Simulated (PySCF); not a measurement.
As₄, charge +1, doublet, at a GFN2-xTB geometry (a state made from the parent by changing its charge; the spin is typed, not shown lowest); PySCF with M06L/STO-3G.

A correct input:

PySCF was given this input:
```python
from pyscf import gto, scf, dft

mol = gto.Mole()
mol.atom = '''
    As   -0.914083    0.117576   -1.174412
    As    0.564481    1.369643    0.184531
    As    0.919529   -1.125340   -0.341599
    As   -0.569928   -0.361880    1.331480
'''
mol.basis = 'sto-3g'
mol.charge = 1
mol.spin = 1
mol.verbose = 4
mol.build()

mf = dft.UKS(mol)
mf.xc = 'm06l'
mf.kernel()
```

It converges to -8842.52166 Eh.

Edit:
```diff
 mf.xc = 'm06l'
+mf.grids.level = 0
 mf.kernel()
```

What does the program do after this edit?

grids.level = 0 is too coarse. The run ends without an error, but with the wrong result: -8843.19178 Eh against -8842.52166 Eh for the correct input (-420.5 kcal/mol).

Edit:
```diff
 mol.charge = 1
-mol.spin = 1
+mol.spin = 3
 mol.build()
```

What does the program do after this edit?

The spin was typed as 3, another state of the same parity. The run ends without an error, but with the wrong result: -8842.34882 Eh against -8842.52166 Eh for the correct input (108.5 kcal/mol). Signs: electrons (alpha, beta) 67, 64 in place of 66, 65; <S^2> 3.76 in place of 0.75.

Edit:
```diff
 mol.basis = 'sto-3g'
-mol.charge = 1
 mol.spin = 1
```

What happens when this is run?

The charge was left out. The program stops before any SCF cycle: `RuntimeError: Electron number 132 and spin 1 are not consistent`.

Edit:
```diff
 mf.xc = 'm06l'
+mf.max_cycles = 200
+mf.conv_tol = 1e-2
 mf.kernel()
```

What happens when this is run?

mf.max_cycles is no attribute (max_cycle is), and conv_tol is loose. The run ends without an error and gives nearly the same energy, 32.0 µEh from the correct input's -8842.52166 Eh.

Edit:
```diff
 mf.xc = 'm06l'
+mf.max_cycle = 4
 mf.kernel()
```

What does the program do after this edit?

max_cycle is too small for the SCF. The run doesn't converge: `SCF not converged.`.
